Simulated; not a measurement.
The numbers below are computed, except where a source is named.
Ionisation of the astatine ion At+, [Hg] 6p4, to At2+, [Hg] 6p3, under several functionals. Scalar-relativistic Kohn-Sham, spin-unpolarised, spherical densities, point nucleus; a radial shooting solver on a logarithmic mesh with Libxc functionals.

functional,E(At+) (hartree),Exc (hartree),IE (eV),-e(HOMO) (eV),<r> HOMO (bohr),IE error (eV)
exchange-only PBE,-22862.3587,-405.6069,17.719,13.507,2.510,-0.161
exchange-only B88,-22864.0717,-407.3184,17.740,13.520,2.500,-0.140
RPBE,-22868.1589,-411.4744,18.632,14.407,2.477,+0.752
AM05,-22856.0934,-399.4810,18.714,14.468,2.467,+0.834
"LDA (Slater exchange, Perdew-Zunger correlation)",-22855.5747,-398.9540,18.962,14.698,2.470,+1.082
BP86,-22870.0021,-413.3001,18.855,14.608,2.472,+0.975
exchange-only LDA,-22846.6577,-389.9568,17.692,13.465,2.496,-0.188

NIST Atomic Spectra Database: 17.88 eV (semi-empirical). Closest: exchange-only B88. The Delta-SCF values span 1.27 eV, the total energies 23.34 hartree. The highest occupied level is 6p. Spin polarisation and multiplet splitting are left out, so open shells lie too high by an amount that depends on their filling. Spin-orbit splitting is averaged out at the scalar-relativistic level.

Beside tabulated values, note that spin-unpolarised runs miss the spin-polarisation part of the exchange energy of open shells, and scalar-relativistic runs lack spin-orbit coupling.

Run times: 14 timed runs behind this needed 0.12 to 0.14 s of wall time each (median 0.13 s), on one thread (processor not recorded).
